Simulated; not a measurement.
Vertical ionisation energy (eV) of eight silicon and germanium compounds: PBE beside CAM-B3LYP, computed with an electronic-structure code for isolated molecules in the bases named; differences from unrounded values. The eight are the first of their class met in an unordered collection, after screening for sound electronic states; none was chosen by its value. Functionals give these values as differences of separate SCF runs (ΔSCF), EOM-CCSD as a root; each molecule has one DFT geometry for both levels.

| molecule | basis | CAM-B3LYP |
|---|---|---|
| CH4Si, SMILES C=[SiH2] | def2-TZVPD | 8.76 |
| BFGeH4O, SMILES [B](F)([GeH3])O | def2-SVPD | 11.14 |
| Si(F)2(Cl)(Me) (CH3ClF2Si), SMILES C[Si](F)(F)Cl | def2-SVPD | 12.32 |
| FH₆NOSi₂, SMILES O[Si@H](F)N[SiH3] | def2-SVPD | 10.33 |
| C2H4FNOSi, SMILES O[Si@@H]1C=N[C@@H]1F | def2-SVPD | 9.64 |
| CH₄ClFOSi, SMILES Cl[Si@@H](CO)F | def2-SVPD | 10.56 |
| Si(F)2(Me)(SH) (CH₄F₂SSi), SMILES S[Si](C)(F)F | def2-SVPD | 10.51 |
| C₂H₄N₂OSi, SMILES N#C/N=C/O[SiH3] | def2-SVPD | 10.62 |

Estimate the PBE values and say how PBE differs from CAM-B3LYP over the set. (Estimate from the structure and the level; the computed values follow.)


```csv
molecule,PBE,difference
"CH4Si, SMILES C=[SiH2]",8.91,0.16
"BFGeH4O, SMILES [B](F)([GeH3])O",10.72,-0.43
"Si(F)2(Cl)(Me) (CH3ClF2Si), SMILES C[Si](F)(F)Cl",11.67,-0.64
"FH₆NOSi₂, SMILES O[Si@H](F)N[SiH3]",9.81,-0.52
"C2H4FNOSi, SMILES O[Si@@H]1C=N[C@@H]1F",9.17,-0.47
"CH₄ClFOSi, SMILES Cl[Si@@H](CO)F",9.85,-0.71
"Si(F)2(Me)(SH) (CH₄F₂SSi), SMILES S[Si](C)(F)F",10.25,-0.26
"C₂H₄N₂OSi, SMILES N#C/N=C/O[SiH3]",10.24,-0.38
```
PBE lies below CAM-B3LYP in 7 and above it in 1 of the eight; the mean signed difference is -0.41 and the largest -0.71 eV.
